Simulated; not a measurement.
Two isomers of CH6O2SSi: A = `OC[SiH](O)S`, B = `CO[SiH](O)S`.

Program: an electronic-structure code. Geometries: PBE0-D4/def2-TZVP. ΔE: electronic, gas phase. CCSD(T)/CBS is the MP2 limit (def2-TZVPP, def2-QZVPP) plus CCSD(T) − MP2 in def2-TZVPP, frozen cores. DFT in def2-TZVPP. B3LYP here is the variant with VWN-RPA as its local correlation; programs differ in this. One conformer a species, not always the lowest.

A:

Z-matrix (Å, degrees):
```
C
Si 1 1.881
O 1 1.427 2 108.6
H 1 1.094 2 109.6 3 -115.9
H 1 1.098 2 113.2 3 125.0
S 2 2.150 1 102.5 3 -65.9
O 2 1.640 1 110.4 3 53.1
H 2 1.480 1 115.3 3 172.6
H 3 0.963 1 107.9 2 60.3
H 6 1.343 2 94.5 1 157.9
H 7 0.961 2 114.9 1 -40.6
```

B:

Z-matrix (Å, degrees):
```
C
O 1 1.411
H 1 1.091 2 108.1
H 1 1.095 2 111.4 3 119.2
H 1 1.095 2 111.1 3 -119.4
Si 2 1.636 1 124.1 3 178.7
S 6 2.124 2 113.6 1 -59.7
O 6 1.632 2 105.5 1 179.8
H 6 1.482 2 110.4 1 57.2
H 7 1.345 6 93.6 2 -64.3
H 8 0.960 6 115.7 2 -22.2
```

Task: Which is lower in electronic energy at CCSD(T)/CBS, and by how much? (Estimate.)

Result: The calculation gave: B, by 28.7 kcal/mol.

Task: Give E(B) − E(A) in kcal/mol with PBE-D4, MP2/def2-TZVPP, ωB97M-V, HF/def2-TZVPP, B3LYP, B2PLYP, PBE0-D4. (An estimate is asked.)

Result: Computed: PBE-D4 -24.9, MP2/def2-TZVPP -29.4, ωB97M-V -28.1, HF/def2-TZVPP -33.9, B3LYP -29.2, B2PLYP -29.6, PBE0-D4 -26.6. None reverses the order clearly.

Largest T1 diagnostic: 0.011.

From PBE to PBE0 (25 % exact exchange), in def2-TZVPP and without D4, E(B) − E(A) moves by −1.6 kcal/mol. In def2-TZVPP, CCSD(T) changes the Hartree–Fock value by +5.0 kcal/mol (the triples alone add +0.7 kcal/mol) and MP2 changes it by +4.5 kcal/mol.

Wall-clock times of runs on species here (11 atoms): PBE-D4/def2-TZVPP single point (2 runs), 2.7 to 2.8 s each; PBE0-D4/def2-TZVPP single point (2 runs), 3.4 to 3.6 s each; wB97M-V/def2-TZVPP single point (2 runs), 13 to 14 s each; MP2/def2-QZVPP single point (2 runs), 24 to 25 s each; PBE0-D4/def2-TZVP relaxation (2 runs), 41 s to 2.1 min each; CCSD(T)/def2-TZVPP single point (2 runs), 3.2 to 3.3 min each. They ran on 4 threads of Arm Neoverse V1 or Arm Neoverse V2. The hosts were shared with other jobs. The program was a development build.
